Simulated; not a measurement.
One change: `OC(O)Br` becomes `OC(O)F`.

PBE0-D4/def2-TZVP geometries, multiplicity 1. Each molecule was computed in one conformer, which needn't be the lowest.

Scalar relativity is left out up to krypton.

```json
{"property": "zero-point energy (PBE0-D4/def2-TZVP) / kJ/mol", "`OC(O)Br`": "124.2"}
{"property": "HOMO energy (PBE/def2-TZVPP) / eV", "`OC(O)Br`": "-6.65"}
{"property": "size of the dipole moment (PBE/def2-TZVPP) / D", "`OC(O)Br`": "2.42"}
{"property": "LUMO energy (PBE0/def2-TZVPP) / eV", "`OC(O)Br`": "-0.06"}
{"property": "HOMO energy (ωB97M-V/def2-TZVPP) / eV", "`OC(O)Br`": "-10.33"}
{"property": "LUMO energy (B3LYP/def2-TZVPP) / eV", "`OC(O)Br`": "-0.38"}
```

What does the change do to each property? (An estimate is asked.)

The program gave:
```json
{"property": "zero-point energy (PBE0-D4/def2-TZVP) / kJ/mol", "`OC(O)F`": "130.7", "shift": "6.5"}
{"property": "HOMO energy (PBE/def2-TZVPP) / eV", "`OC(O)F`": "-7.24", "shift": "-0.59"}
{"property": "size of the dipole moment (PBE/def2-TZVPP) / D", "`OC(O)F`": "2.05", "shift": "-0.37"}
{"property": "LUMO energy (PBE0/def2-TZVPP) / eV", "`OC(O)F`": "0.93", "shift": "0.99"}
{"property": "HOMO energy (ωB97M-V/def2-TZVPP) / eV", "`OC(O)F`": "-11.55", "shift": "-1.22"}
{"property": "LUMO energy (B3LYP/def2-TZVPP) / eV", "`OC(O)F`": "0.50", "shift": "0.88"}
```

With PBE0 the HOMO falls by 1.02 eV and the LUMO rises by 0.99 eV, so the gap widens by about 2.01 eV. PBE moves the HOMO by -0.59 eV and ωB97M-V by -1.22 eV. Dipoles are sizes alone; their direction can turn.

B3LYP here is the variant with VWN-RPA as its local correlation; programs differ in this.

Spin–orbit coupling is left out; it splits and shifts lone-pair levels of the heavy atoms by tenths of an eV.

Positive LUMOs are unbound, so they and the gaps depend on the basis.

Wall times of runs on species here (7 atoms): PBE0-D4/def2-TZVPP single point (2 runs), 2.1 to 3.6 s each; B97M-V/def2-TZVPP single point (2 runs), 7 to 12 s each; wB97M-V/def2-TZVPP single point (2 runs), 7.5 to 14 s each; PBE0-D4/def2-TZVP relaxation (2 runs), 15 to 26 s each; PBE0-D4/def2-TZVP vibrational analysis (2 runs), 60 s to 2 min each. They ran on 2 threads of Arm Neoverse V1. The hosts were shared with other jobs. The program was a development build.
